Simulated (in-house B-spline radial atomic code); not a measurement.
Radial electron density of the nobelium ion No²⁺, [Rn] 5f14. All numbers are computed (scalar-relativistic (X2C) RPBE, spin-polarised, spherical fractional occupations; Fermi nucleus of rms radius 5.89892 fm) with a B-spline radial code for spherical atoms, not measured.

One-electron X2C: radii and densities carry no picture-change correction, so inner-shell <1/r> comes out high (for 1s by about 2 % at Z = 33, 5 % at 54, 10 % at 75, 30 % at 118) and <r> low.

Columns: r (bohr), 4πr²n(r) (electrons per bohr), bar.

```
0.000196    12.55 ###
0.000244    16.18 ###
0.000303    20.58 ####
0.000377    25.99 ######
0.000468     32.5 #######
0.000582    40.41 #########
0.000723     49.8 ###########
0.000899    60.93 #############
 0.00112    73.93 ################
 0.00139    88.38 ###################
 0.00173    104.4 ######################
 0.00215    121.1 ##########################
 0.00267    137.6 #############################
 0.00331    152.2 ################################
 0.00412    163.5 ###################################
 0.00512    169.1 ####################################
 0.00636    167.8 ####################################
 0.00791    159.4 ##################################
 0.00983    146.6 ###############################
  0.0122      135 #############################
  0.0152    132.2 ############################
  0.0189    144.4 ###############################
  0.0235    170.3 ####################################
  0.0292    197.5 ##########################################
  0.0363    207.5 ############################################
  0.0451    191.9 #########################################
   0.056    167.3 ###################################
  0.0696    164.9 ###################################
  0.0865      190 ########################################
   0.108    201.8 ###########################################
   0.134    169.7 ####################################
   0.166    133.9 ############################
   0.207    140.4 ##############################
   0.257    152.1 ################################
   0.319    117.5 #########################
   0.397    69.71 ###############
   0.493    55.26 ############
   0.613    54.85 ############
   0.762    44.02 #########
   0.947    29.85 ######
    1.18    19.77 ####
    1.46    12.42 ###
    1.82    6.239 #
    2.26    2.372 #
    2.81   0.6512 
    3.49   0.1292 
    4.34  0.01685 
    5.39 0.001446
```

On this grid the curve has 4 maxima, near 0.00512, 0.0363, 0.108, 0.257 bohr.

The 6p up radial function P(r) = rR(r), positive near the nucleus:

| r (bohr) | P |
| --- | --- |
| 0.000303 | 0.001169 |
| 0.000468 | 0.002024 |
| 0.000723 | 0.003526 |
| 0.00112 | 0.006238 |
| 0.00173 | 0.01112 |
| 0.00267 | 0.01993 |
| 0.00412 | 0.03552 |
| 0.00636 | 0.06192 |
| 0.00983 | 0.1025 |
| 0.0152 | 0.1531 |
| 0.0235 | 0.186 |
| 0.0363 | 0.1374 |
| 0.056 | -0.04587 |
| 0.0865 | -0.2378 |
| 0.134 | -0.08118 |
| 0.207 | 0.3134 |
| 0.319 | 0.0578 |
| 0.493 | -0.4895 |
| 0.762 | 0.0948 |
| 1.18 | 0.8999 |
| 1.82 | 0.7471 |
| 2.81 | 0.2491 |
| 4.34 | 0.03062 |

Run time: the calculation behind this needed 0.34 s of wall time on one thread (processor not recorded).
